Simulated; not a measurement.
The gradient vanishes at this geometry of [B4]+.

```xyz
4

B      0.0000     1.0833     0.0000
B      1.0840     0.0000     0.0000
B      0.0000    -1.0833     0.0000
B     -1.0840     0.0000     0.0000
```
Charge +1, spin multiplicity 2.

Question: Minimum or saddle, according to CAM-B3LYP/def2-TZVP, unrestricted as run?

Answer: Minimum. Vibrational wavenumbers (cm⁻¹): 109, 301, 1188, 1188, 1196, 1203. At this point <S²> = 0.76.  The multiplicity was held at 2; other spin states were not compared, and one may lie lower.
